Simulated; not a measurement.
Compare A (`[SiH3][Si]1(Cl)CN1`) with its isomer B (`Cl[SiH]1C[SiH2]N1`).

Computed with an electronic-structure code on PBE0-D4/def2-TZVP structures; ΔE is electronic, products minus reactants. CBS: MP2 limit from def2 TZ/QZ plus the TZ coupled-cluster correction, frozen cores. Functionals use def2-TZVPP. B3LYP here is the variant with VWN-RPA as its local correlation; programs differ in this.

A:

Z-matrix (Å, degrees):
```
Si
Si 1 2.323
H 1 1.486 2 109.4
H 1 1.485 2 108.7 3 120.2
H 1 1.485 2 109.2 3 -119.8
Cl 2 2.061 1 110.6 3 64.6
C 2 1.831 1 129.4 3 -140.0
N 2 1.705 1 119.1 3 -79.7
H 7 1.087 2 125.4 1 -3.2
H 7 1.090 2 115.6 1 -154.6
H 8 1.008 2 130.0 1 131.3
```

B:

Z-matrix (Å, degrees):
```
Si
C 1 1.873
Si 1 2.560 2 47.3
Cl 1 2.062 2 114.2 3 115.8
N 1 1.716 2 89.8 3 -0.8
H 1 1.482 2 118.5 3 -120.3
H 2 1.091 1 114.9 3 115.8
H 2 1.090 1 114.6 3 -116.3
H 3 1.488 1 125.9 2 93.3
H 3 1.488 1 126.1 2 -92.1
H 5 1.005 1 132.1 2 178.9
```

Problem. Which isomer does CCSD(T)/CBS put lower? Give the gap. (An estimate is asked.)

Solution. The program gave: B, by 63.9 kcal/mol.

Problem. Give E(B) − E(A) in kcal/mol with CCSD(T)/def2-TZVPP, PBE0-D4, MP2/def2-TZVPP, PBE-D4, r2SCAN-D4, ωB97M-V, B3LYP-D4. (Estimate.)

Solution. The program gave: CCSD(T)/def2-TZVPP -62.9, PBE0-D4 -60.3, MP2/def2-TZVPP -66.1, PBE-D4 -56.1, r2SCAN-D4 -61.2, ωB97M-V -64.2, B3LYP-D4 -60.7. None reverses the order clearly.

Largest T1 diagnostic: 0.012.

From PBE to PBE0 (25 % exact exchange), in def2-TZVPP and without D4, E(B) − E(A) moves by −4.4 kcal/mol. The D4 term adds −1.1 kcal/mol with B3LYP and −0.5 kcal/mol with PBE0; it sums over pairs of atoms, weighted by their polarisabilities, and B3LYP, whose exchange is more repulsive, gets the larger term.

Wall-clock times of runs on species here (11 atoms): PBE-D4/def2-TZVPP single point (2 runs), 2.3 to 2.5 s each; r2SCAN-D4/def2-TZVPP single point (2 runs), 3.7 to 4.6 s each; B3LYP-D4/def2-TZVPP single point (2 runs), 4.5 to 5 s each; wB97M-V/def2-TZVPP single point (2 runs), 8.5 to 11 s each; PBE0-D4/def2-TZVP relaxation (2 runs), 34 to 36 s each; CCSD(T)/def2-TZVPP single point (2 runs), 97 s to 2 min each. They ran on 4 threads of AMD EPYC 7B13 or Intel Xeon Platinum 8488C. The hosts were shared, and the program was a development build.
